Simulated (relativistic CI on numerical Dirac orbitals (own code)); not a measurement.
Method of calculation: Dirac-Coulomb-Breit CI, KLI orbitals optimised for each configuration, model QED (radiative potential, 1s self-energy scaled to tabulated hydrogen-like ionisation energies up to Z = 110 and extrapolated), unscaled Slater integrals (own radial code, finite nucleus).

Configurations in the expansion (outside the closed core [Kr]): 4d10.4f14.5s2, 4d10.4f14.5s.5p, 4d10.4f14.5s.5d, 4d10.4f14.5s.5f, 4d10.4f14.5s.5g, 4d10.4f14.5p.5d, 4d10.4f13.5s2.5p, 4d10.4f14.5s.6s, 4d10.4f13.5s2.5d, 4d10.4f14.5p.5g, 4d10.4f14.5d.5f, 4d10.4f14.5s.6p, 4d10.4f13.5s2.5f, 4d9.4f14.5s2.5p, 4d10.4f14.5s.6d, 4d10.4f13.5s2.6s, 4d10.4f14.5p2, 4d10.4f13.5p3, 4d10.4f14.5d2, 4d10.4f13.5p.5d2, 4d10.4f14.5f2, 4d10.4f13.5p.5f2, 4d10.4f14.5p.5f, 4d10.4f13.5p2.5f, 4d10.4f14.5g2, 4d10.4f13.5p.5g2, 4d10.4f14.5d.5g, 4d10.4f13.5p.5d.5g. Double excitations out of closed p, d and f shells are left out; levels of such configurations are missing from the list, as are those of other unlisted configurations, and high levels can miss mixing partners. These lack a partner that the ground configuration has and come out too high: 4d10.4f13.5s2.5d, 4d9.4f14.5s2.5p, 4d10.4f13.5s2.6s, 4d10.4f13.5s2.5f.

At this charge energies of transitions that change n are usually good to better than 1 %, and those within a shell (Δn = 0) to a few per cent.

Outline of the computed level scheme of Rg L. Lowest level of each configuration: 4d10.4f14.5s2 1S_0 at 0.000 eV; 4d10.4f14.5s.5p 3P°_0 at 99.628 eV; 4d10.4f14.5p2 3P_0 at 223.539 eV; 4d10.4f13.5s2.5p 3D_3 at 477.482 eV; 4d10.4f14.5s.5d 3D_1 at 533.623 eV; 4d10.4f14.5p.5d 3F°_2 at 640.142 eV; 4d10.4f14.5s.5f 3F°_2 at 784.319 eV; 4d10.4f14.5p.5f 3G_3 at 891.191 eV; 4d10.4f13.5s2.5d 3P°_2 at 909.900 eV.

Some strong electric-dipole decays among the lowest 45 levels: 4d10.4f14.5p.5d 3D°_1 → 4d10.4f14.5p2 3P_0 (6.9e+12 s⁻¹); 4d10.4f14.5p2 1S_0 → 4d10.4f14.5s.5p 1P°_1 (6.3e+12 s⁻¹); 4d10.4f14.5s.5d 3D_2 → 4d10.4f14.5s.5p 3P°_1 (6.1e+12 s⁻¹); 4d10.4f13.5s2.5d 3H°_5 → 4d10.4f13.5s2.5p 3G_4 (5.5e+12 s⁻¹); 4d10.4f14.5s.5p 1P°_1 → 4d10.4f14.5s2 1S_0 (4.7e+12 s⁻¹); 4d10.4f14.5p.5d 3F°_3 → 4d10.4f14.5s.5d 3D_2 (4.5e+12 s⁻¹); 4d10.4f13.5s2.5d 3P°_2 → 4d10.4f13.5s2.5p 3D_3 (4.3e+12 s⁻¹); 4d10.4f14.5p.5d 3F°_3 → 4d10.4f14.5p2 1D_2 (4.1e+12 s⁻¹).

LS names give the leading component of a level, which can be under half, so a name can repeat, a term be missing and a line seem to break the LS rules.

Cost: the calculation behind this took 8.4 s of wall time on one thread of Intel Xeon Platinum 8488C (Sapphire Rapids). The host was shared, so the time is rough.
